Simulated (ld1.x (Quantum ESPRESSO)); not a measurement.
**Pseudopotential generation for caesium (Cs): RRKJ, PBE, scalar-relativistic.**

ld1.x (Quantum ESPRESSO) 7.5 input, shortened:

```
&input
   title='Cs', zed=55., rel=1, dft='PBE', iswitch=3,
   config='[Xe] 5d0 6s0.5 6p0'
 /
 &inputp
   pseudotype=2, tm=.false., rho0=0.001, lloc=0,
   nlcc=.false.
 /
3
6P  2  1   0.00   0.00  4.20  4.20  0.0
5D  3  2   0.00   0.00  4.20  4.20  0.0
6S  1  0   0.50   0.00  3.90  3.90  0.0
 &test
   configts(1)='5d0 6s0.5 6p0'
 /
```

Q: Does the generator finish with these settings?

A: No. ld1.x (Quantum ESPRESSO) 7.5 stopped with "compute_chi: n is too large": the Bessel-function wave could not be built (negative determinant in compute_phi), and the routine for χ then failed on it.

Cost: the run behind this lasted 0.98 s of wall time on one thread (processor not recorded).
